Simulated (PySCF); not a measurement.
Compound: (EtZn-mu-OH)2, C4H12O2Zn2 (singlet state).
Bonds: Zn1–C2, Zn1–O4, Zn1–O8, C2–C3, O4–Zn5, Zn5–C6, Zn5–O8, C6–C7. Hydrogens: H9, H10 on C2; H11, H12, H13 on C3; H14 on O4; H15, H16 on C6; H17, H18, H19 on C7; H20 on O8.

The closed-shell ground state was solved at several levels (PySCF, density fitting, gas phase, non-relativistic). Isolated species at its PBE0-D3(BJ)/def2-SVP geometry, gas phase.

```tsv
level	basis functions	HOMO (eV)	LUMO (eV)	gap (eV)	dipole (D)
PBE/pcJ-1 (pcSseg-1 on Zn)	372	-5.39	-0.86	4.53	0.43
B3LYP/pcSseg-1 (pcSseg-2 on Zn)	308	-6.41	-0.30	6.11	0.40
PBE/pcSseg-1 (pcSseg-2 on Zn)	308	-5.44	-0.86	4.58	0.35
PBE0/pcSseg-1 (pcSseg-2 on Zn)	308	-6.62	0.01	6.63	0.39
```

(1) What might CAM-B3LYP/def2-SVPD (290 basis functions) give for the same quantities?

(2) Over all these levels, which gives the widest orbital gap and which the narrowest?

(3) In the pcSseg-1 (pcSseg-2 on Zn) basis, how does the gap go with the fixed share of exact exchange?

(4) How far do the dipole and the HOMO energy spread over the levels?

Answers

(1) HOMO -8.03 eV, LUMO 0.24 eV, gap 8.27 eV, dipole 0.37 D.

(2) CAM-B3LYP/def2-SVPD (range-separated hybrid) has the widest, 8.27 eV, and PBE/pcJ-1 (pcSseg-1 on Zn) (GGA) the narrowest, 4.53 eV. Functional and basis both differ between the two, so the spread mixes both effects.

(3) PBE (0 %) 4.58 eV; B3LYP (20 %) 6.11 eV; PBE0 (25 %) 6.63 eV. Each rise in the share widens the gap here.

(4) The dipole runs from 0.35 to 0.43 D (mean 0.39 D) and the HOMO from -8.03 to -5.39 eV.

Wall-clock times with 20 atoms in the input: B3LYP/pcSseg-1 Zn:pcSseg-2 NMR shielding, 44 s; PBE/pcJ-1 Zn:pcSseg-1 indirect spin-spin coupling, 52 s; PBE/pcSseg-1 Zn:pcSseg-2 NMR shielding, 58 s; PBE0/pcSseg-1 Zn:pcSseg-2 NMR shielding, 60 s; TDDFT CAM-B3LYP/def2-SVPD, 1.8 min. They ran on 2 threads of AMD EPYC 7R43. This isn't a like-for-like benchmark. The hosts were shared with other jobs, which can slow a run.
